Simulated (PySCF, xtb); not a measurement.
C₅H₇F, SMILES F/C=C\C1CC1. Other conformers were not sampled.

Harmonic wavenumbers (cm⁻¹) from GFN2-xTB (xtb) at its own minimum, in rising order: 68, 170, 248, 333, 504, 642, 773, 795, 868, 871, 879, 954, 1005, 1027, 1067, 1071, 1097, 1154, 1157, 1226, 1251, 1286, 1386, 1436, 1485, 1715, 3065, 3085, 3092, 3092, 3097, 3099, 3116.

### Question
What does B3LYP-D3(BJ)/def2-SVP (PySCF) give at its own minimum? (The exact figures need the calculation; the answer reports its results.)

### Answer
70, 175, 260, 339, 542, 675, 769, 771, 823, 870, 916, 932, 969, 1039, 1060, 1068, 1125, 1182, 1196, 1221, 1262, 1333, 1437, 1439, 1492, 1755, 3120, 3124, 3165, 3174, 3208, 3209, 3220. Paired by order, the mean absolute difference is 34 cm⁻¹ and the zero-point energies are 65.9 and 67.1 kcal/mol.
